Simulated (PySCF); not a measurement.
Several orderings of computed values.

Species are written as SMILES; each is one conformer at its optimised geometry, gas phase, non-relativistic unless stated. Electronic properties by PySCF.

Dipoles, sizes and rotational constants follow the conformer. The torsions of the flexible species, by atom-mapped SMILES:
- `[CH2:1]=[CH:2][O:3]/[CH:4]=[CH:5]\[C:6](=[O:7])[O:8][CH3:9]`: C1–C2–O3–C4 180°, C2–O3–C4–C5 180°, C4–C5–C6–O7 0°, C5–C6–O8–C9 180°
- `[N:1]#[C:2][c:3]1[p:4][cH:5][cH:6][n:7]1[CH:8]1[CH2:9][CH2:10]1`: C6–N7–C8–C9 38°
- `[CH3:1][CH2:2][c:3]1[cH:4][s:5][c:6]2[cH:7][n:8][cH:9][cH:10][c:11]12`: C1–C2–C3–C4 -100°
- `[CH2:1]=[C:2]([CH2:3][NH2:4])[O:5][CH3:6]`: C1–C2–C3–N4 -112°, C1–C2–O5–C6 3°, H–N4–C3–C2 -55°, H–N4–C3–C2 -174°
- `[CH3:1][CH2:2][O:3][Si@@H:4]([O:5][SiH3:6])[SiH2:7][Cl:8]`: C1–C2–O3–Si4 -158°, C2–O3–Si4–O5 47°, O3–Si4–O5–Si6 60°, O3–Si4–Si7–Cl8 168°
- `[CH2:1]=[CH:2]/[C:3]([Cl:4])=[CH:5]\[SiH2:6]`: C1–C2–C3–Cl4 0°
- `[O:1]=[P@@:2]([O-:3])([OH:4])[c:5]1[cH:6][cH:7][o:8][cH:9]1`: O1–P2–C5–C6 -21°, H–O4–P2–O1 20°
- `[SiH3:1][CH2:2][PH-:3]`: H–P3–C2–Si1 -66°
- `[CH3:1][S:2]/[C:3](=[CH:4]/[S:5][SiH3:6])[SiH2:7][F:8]`: C1–S2–C3–C4 135°, C3–C4–S5–Si6 166°, S2–C3–Si7–F8 -1°

Problem. Rank by dipole moment, lowest first (PBE0/pcSseg-1 at GFN2-xTB geometries).
A. `Cc1ccc2sc(C)nc2c1`
B. `CCC1=CSC2=C1C=CN=C2`
C. `C=CO/C=C\C(=O)OC`
D. `C=C(CN)OC`
E. `N#Cc1pccn1C1CC1`

Solution. A (0.73 D), D (1.30 D), C (2.46 D), B (3.17 D), E (5.74 D).

Problem. By how much do the two ends of that ranking differ?

Solution. By 5.01 D, between `N#Cc1pccn1C1CC1` and `Cc1ccc2sc(C)nc2c1`.

Problem. Rank by HOMO–LUMO gap, lowest first (PBE0/pcSseg-1 at GFN2-xTB geometries).
A. `C=C(CN)OC`
B. `CCC1=CSC2=C1C=CN=C2`
C. `CCO[Si@@H](O[SiH3])[SiH2]Cl`
D. `C=CO/C=C\C(=O)OC`
E. `N#CC1=PC=CN1C1CC1`

Solution. E (5.30 eV), B (5.40 eV), D (5.79 eV), C (7.39 eV), A (7.55 eV).

Problem. Rank by smallest rotational constant, lowest first (GFN2-xTB).
A. `[CH2]NC` [radical]
B. `Cc1ccc2sc(C)nc2c1`
C. `c1c2scc(CC)c2ccn1`
D. `CCO[Si@@H](O[SiH3])[SiH2]Cl`
E. `C=C/C(Cl)=C\[SiH2]` [radical]
F. `O=[P@@]([O-])(O)c1ccoc1`
G. `[SiH3]C[PH-]`

Solution. D (0.424 GHz), B (0.519 GHz), C (0.592 GHz), F (0.891 GHz), E (0.999 GHz), G (2.929 GHz), A (8.579 GHz).

Problem. Rank by HOMO energy, highest first (PBE0/pcSseg-1 at GFN2-xTB geometries).
A. `CCO[Si@@H](O[SiH3])[SiH2]Cl`
B. `N#Cc1pccn1C1CC1`
C. `CS/C(=C/S[SiH3])[SiH2]F`
D. `CCc1csc2cnccc12`

Solution. C (-6.11 eV), D (-6.64 eV), B (-6.90 eV), A (-7.85 eV).

Problem. By how much do the two ends of that ranking differ?

Solution. By 1.74 eV, between `CS/C(=C/S[SiH3])[SiH2]F` and `CCO[Si@@H](O[SiH3])[SiH2]Cl`.

Timing: 11 timed runs behind this (inputs of 9 to 20 atoms) took 6.7 s to 2.7 min of wall time each (median 39 s), on one thread of various Arm Neoverse and Intel Xeon processors (where recorded). Some hosts were shared with other jobs, which can slow a run.
